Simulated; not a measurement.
Reactions of CH9AlOSi2 (`[AlH2][O]C[SiH2][SiH3]`).

Computed with an electronic-structure code on PBE0-D4/def2-TZVP structures; ΔE is electronic, products minus reactants. CCSD(T)/CBS is the MP2 limit (def2-TZVPP, def2-QZVPP) plus CCSD(T) − MP2 in def2-TZVPP, frozen cores. This one scheme is used for every species. For Se outer-core shells are correlated without core-valence functions, which leaves a few kJ/mol of doubt a bond. Scalar relativity is left out up to krypton. Each species was taken in one conformer, which may not be the lowest.

Question: Order these by ΔE at CCSD(T)/CBS, lowest first. (Estimate.)
A. `[AlH2][O]C[SiH2][SiH3]` + `N=C=CO` → `N=C=C[O][AlH2]` + `OC[SiH2][SiH3]`
B. `[AlH2][O]C[SiH2][SiH3]` + `BOB[SiH3]` → `BOB[SiH2][AlH2]` + `OC[SiH2][SiH3]`
C. `[AlH2][O]C[SiH2][SiH3]` + `[CH2]1[NH][AlH]1` → `[SiH3][SiH2][N]1[CH2][AlH]1` + `C[O][AlH2]`
D. `[AlH2][O]C[SiH2][SiH3]` + `N=C[SeH]` → `[AlH2]/[N]=C\[SeH]` + `OC[SiH2][SiH3]`
E. `[AlH2][O]C[SiH2][SiH3]` + HCl → `[SiH3][SiH2]CCl` + `[OH][AlH2]`
F. `[AlH2][O]C[SiH2][SiH3]` + `BN[SiH2]Cl` → `BN([SiH2][SiH3])[SiH2]Cl` + `C[O][AlH2]`

Answer: C (-85.6 kJ/mol), F (-57.0 kJ/mol), E (-42.1 kJ/mol), A (-2.7 kJ/mol), D (+43.2 kJ/mol), B (+124.4 kJ/mol).

Largest T1 diagnostic: 0.017, for `BOB[SiH2][AlH2]`.

Wall-clock times of runs on species here: CCSD(T)/def2-TZVPP single point (16 runs), 0.25 s to 17 min each. They ran on 2 to 4 threads of various AMD EPYC and Arm Neoverse processors (where recorded), plus one NVIDIA H100 GPU for one of the runs. Some shared hosts and GPUs; development build.
